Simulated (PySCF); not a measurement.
Basis-set dependence of population analyses: `N#C/C=[N]\[GeH2][PH2]`

C2H5GeN2P.
Cartesian coordinates in Å at the PBE0-D3(BJ)/def2-SVP level; atoms count from 1:
```xyz
11
C2H5GeN2P angstrom
N      0.8767   -2.7201   -0.7377
C      1.3342   -1.7298   -0.3456
C      1.9168   -0.4743    0.1075
N      1.2892    0.5987    0.3287
Ge    -0.5569    0.8786    0.1446
P     -1.8383   -1.0095    0.6083
H      3.0140   -0.5175    0.2376
H     -0.8713    1.9516    1.1968
H     -0.7169    1.4527   -1.2749
H     -1.9402   -1.4221   -0.7526
H     -3.0299   -0.2176    0.5595
```

PBE0 throughout (PySCF), one geometry, spherical d and f functions. One conformer (not necessarily the lowest) at the PBE0-D3(BJ)/def2-SVP geometry, without solvent, vibrations or thermal averaging. The calculation is non-relativistic, for germanium too. The first 7 of 9 kinds of atom are listed.

Mulliken charges (e):

```csv
basis,functions,N1,C2,C3,N4,Ge5,P6,H7
STO-3G,52,-0.183,+0.047,+0.017,-0.319,+0.387,+0.208,+0.106
pcSseg-0,84,-0.335,+0.010,+0.281,-0.703,+0.565,-0.331,+0.277
6-31G,86,-0.276,+0.085,+0.106,-0.489,+0.515,-0.091,+0.226
6-31G*,116,-0.341,+0.221,+0.030,-0.340,+0.114,-0.091,+0.217
cc-pVDZ,126,-0.113,-0.068,+0.151,-0.319,+0.347,-0.124,+0.083
def2-SVP,131,-0.015,-0.135,+0.083,-0.306,+0.384,-0.077,+0.091
aug-cc-pVDZ,200,-0.294,+0.087,+0.580,-0.554,+0.189,-1.014,-0.261
def2-TZVP,239,-0.001,-0.215,+0.102,-0.272,+0.248,-0.269,+0.148
cc-pVTZ,267,-0.044,-0.077,+0.019,-0.270,+0.388,-0.137,+0.142
pcSseg-2,320,-0.132,+0.021,+0.151,-0.351,+0.270,+0.088,+0.071
```

IAO charges (e):

```json
{"basis": "STO-3G", "functions": "52", "N1": "-0.144", "C2": "+0.028", "C3": "-0.065", "N4": "-0.353", "Ge5": "+0.645", "P6": "+0.046", "H7": "+0.146"}
{"basis": "pcSseg-0", "functions": "84", "N1": "-0.187", "C2": "+0.079", "C3": "-0.002", "N4": "-0.396", "Ge5": "+0.489", "P6": "-0.136", "H7": "+0.173"}
{"basis": "6-31G", "functions": "86", "N1": "-0.187", "C2": "+0.078", "C3": "-0.005", "N4": "-0.406", "Ge5": "+0.519", "P6": "-0.117", "H7": "+0.181"}
{"basis": "6-31G*", "functions": "116", "N1": "-0.197", "C2": "+0.089", "C3": "+0.015", "N4": "-0.424", "Ge5": "+0.536", "P6": "-0.062", "H7": "+0.168"}
{"basis": "cc-pVDZ", "functions": "126", "N1": "-0.193", "C2": "+0.084", "C3": "+0.010", "N4": "-0.419", "Ge5": "+0.560", "P6": "-0.078", "H7": "+0.167"}
{"basis": "def2-SVP", "functions": "131", "N1": "-0.190", "C2": "+0.084", "C3": "+0.012", "N4": "-0.420", "Ge5": "+0.564", "P6": "-0.070", "H7": "+0.163"}
{"basis": "aug-cc-pVDZ", "functions": "200", "N1": "-0.205", "C2": "+0.094", "C3": "+0.010", "N4": "-0.431", "Ge5": "+0.567", "P6": "-0.086", "H7": "+0.172"}
{"basis": "def2-TZVP", "functions": "239", "N1": "-0.206", "C2": "+0.094", "C3": "+0.011", "N4": "-0.436", "Ge5": "+0.581", "P6": "-0.070", "H7": "+0.171"}
{"basis": "cc-pVTZ", "functions": "267", "N1": "-0.204", "C2": "+0.093", "C3": "+0.011", "N4": "-0.435", "Ge5": "+0.581", "P6": "-0.080", "H7": "+0.171"}
{"basis": "pcSseg-2", "functions": "320", "N1": "-0.206", "C2": "+0.095", "C3": "+0.011", "N4": "-0.436", "Ge5": "+0.578", "P6": "-0.072", "H7": "+0.172"}
```

Hirshfeld charges (e):

```csv
basis,functions,N1,C2,C3,N4,Ge5,P6,H7
STO-3G,52,-0.162,+0.021,+0.069,-0.209,+0.304,+0.118,+0.038
pcSseg-0,84,-0.168,+0.059,+0.068,-0.210,+0.336,-0.014,+0.065
6-31G,86,-0.168,+0.070,+0.078,-0.228,+0.311,-0.022,+0.072
6-31G*,116,-0.180,+0.080,+0.079,-0.211,+0.276,-0.017,+0.071
cc-pVDZ,126,-0.172,+0.069,+0.067,-0.198,+0.308,-0.004,+0.066
def2-SVP,131,-0.178,+0.076,+0.067,-0.202,+0.304,+0.004,+0.065
aug-cc-pVDZ,200,-0.182,+0.074,+0.061,-0.219,+0.324,-0.001,+0.073
def2-TZVP,239,-0.184,+0.075,+0.062,-0.215,+0.323,-0.003,+0.072
cc-pVTZ,267,-0.181,+0.077,+0.065,-0.212,+0.321,-0.006,+0.071
pcSseg-2,320,-0.183,+0.078,+0.062,-0.218,+0.324,-0.002,+0.072
```

ESP-fitted charges (e):

```json
{"basis": "STO-3G", "functions": "52", "N1": "-0.368", "C2": "+0.276", "C3": "+0.182", "N4": "-0.422", "Ge5": "+0.453", "P6": "-0.146", "H7": "+0.021"}
{"basis": "pcSseg-0", "functions": "84", "N1": "-0.415", "C2": "+0.313", "C3": "+0.324", "N4": "-0.609", "Ge5": "+0.604", "P6": "-0.429", "H7": "+0.058"}
{"basis": "6-31G", "functions": "86", "N1": "-0.386", "C2": "+0.264", "C3": "+0.388", "N4": "-0.623", "Ge5": "+0.536", "P6": "-0.365", "H7": "+0.037"}
{"basis": "6-31G*", "functions": "116", "N1": "-0.354", "C2": "+0.225", "C3": "+0.325", "N4": "-0.501", "Ge5": "+0.369", "P6": "-0.251", "H7": "+0.053"}
{"basis": "cc-pVDZ", "functions": "126", "N1": "-0.339", "C2": "+0.207", "C3": "+0.288", "N4": "-0.471", "Ge5": "+0.424", "P6": "-0.226", "H7": "+0.060"}
{"basis": "def2-SVP", "functions": "131", "N1": "-0.355", "C2": "+0.226", "C3": "+0.318", "N4": "-0.503", "Ge5": "+0.448", "P6": "-0.239", "H7": "+0.047"}
{"basis": "aug-cc-pVDZ", "functions": "200", "N1": "-0.371", "C2": "+0.239", "C3": "+0.296", "N4": "-0.488", "Ge5": "+0.420", "P6": "-0.193", "H7": "+0.063"}
{"basis": "def2-TZVP", "functions": "239", "N1": "-0.368", "C2": "+0.235", "C3": "+0.296", "N4": "-0.486", "Ge5": "+0.428", "P6": "-0.195", "H7": "+0.061"}
{"basis": "cc-pVTZ", "functions": "267", "N1": "-0.363", "C2": "+0.232", "C3": "+0.287", "N4": "-0.475", "Ge5": "+0.413", "P6": "-0.194", "H7": "+0.064"}
{"basis": "pcSseg-2", "functions": "320", "N1": "-0.375", "C2": "+0.240", "C3": "+0.315", "N4": "-0.497", "Ge5": "+0.423", "P6": "-0.203", "H7": "+0.055"}
```

Which scheme is steadiest as the basis changes?

Largest range over the bases for any column: Hirshfeld 0.14 e, IAO 0.18 e, ESP-fitted 0.28 e, Mulliken 1.22 e. Hirshfeld charges move least and Mulliken charges most, counted in e. Without the minimal STO-3G basis the ranges are Hirshfeld 0.06, IAO 0.09, ESP-fitted 0.24, Mulliken 1.10 e.

How much do the charges still move between the two largest bases, cc-pVTZ and pcSseg-2?

At most, over all atoms: Mulliken 0.225 e, IAO 0.008 e, Hirshfeld 0.006 e, ESP-fitted 0.027 e.

What do the same runs give for the total energy, the frontier levels and the dipole moment?

```csv
basis,energy (Eh),HOMO (eV),LUMO (eV),μ (D)
STO-3G,-2576.3072,-4.61,1.09,2.23
pcSseg-0,-2603.1802,-7.60,-2.37,2.42
6-31G,-2605.9443,-7.44,-2.17,2.19
6-31G*,-2606.1099,-7.48,-2.13,1.94
cc-pVDZ,-2606.4039,-7.48,-2.16,1.82
def2-SVP,-2605.9129,-7.54,-2.26,1.82
aug-cc-pVDZ,-2606.4179,-7.62,-2.40,1.85
def2-TZVP,-2606.5037,-7.61,-2.39,1.85
cc-pVTZ,-2606.5393,-7.60,-2.35,1.83
pcSseg-2,-2606.5491,-7.64,-2.42,1.87
```

The dipole is fixed by the density alone, so its range of 0.60 D shows that the density itself changes with the basis, not only its division among atoms.

Run times: 10 timed runs behind this (inputs of 11 atoms) needed 5 to 57 s of wall time each (median 14 s), on one thread of Arm Neoverse V1. Among them: PBE0/STO-3G NMR shielding, 5 s; PBE0/6-31G NMR shielding, 9.5 s; PBE0/def2-SVP NMR shielding, 13 s; PBE0/cc-pVDZ NMR shielding, 15 s; PBE0/def2-TZVP NMR shielding, 34 s; PBE0/pcSseg-2 NMR shielding, 57 s. The times give a sense of scale, and aren't a controlled comparison. The hosts were shared with other jobs, which can slow a run.
